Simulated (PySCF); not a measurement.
PySCF was given this input:
```python
from pyscf import gto, scf, cc

mol = gto.Mole()
mol.atom = '''
    C     0.531290   -1.140620    0.275568
    C    -0.725864   -1.298261    0.379443
    C    -1.343093   -0.041482   -0.324324
    C    -0.513994    1.220361   -0.059620
    C     0.961513    1.013355   -0.156204
    C     1.511957   -0.211013    0.034081
    H    -1.367810   -2.068458    0.758347
    H    -1.429983   -0.246215   -1.394933
    H    -2.345745    0.051751    0.096016
    H    -0.824442    1.996258   -0.762503
    H    -0.714257    1.603409    0.950861
    H     1.596780    1.845881   -0.426052
    H     2.554602   -0.436661   -0.115393
'''
mol.basis = '3-21g'
mol.charge = 1
mol.spin = 0
mol.verbose = 4
mol.build()

mf = scf.RHF(mol)
mf.kernel()

mycc = cc.CCSD(mf)
mycc.kernel()
et = mycc.ccsd_t()
print('E(CCSD(T)) = %.10f' % (mycc.e_tot + et))
```

Task: What does this run give for the coupled-cluster correlation energy (without the perturbative part), T1 diagnostic, MP2 correlation energy, number of basis functions, nuclear repulsion energy, SCF-reference HOMO-LUMO gap?

Result: 
```yaml
coupled-cluster correlation energy (without the perturbative part): -0.5770 Eh
T1 diagnostic: 0.015
MP2 correlation energy: -0.5261 Eh
number_of_basis_functions: 68
nuclear_repulsion_energy: 212.3421 Eh
SCF-reference HOMO-LUMO gap: 9.75 eV
```

Task: Roughly what does it cost on one core?

Result: roughly 22 core-seconds.
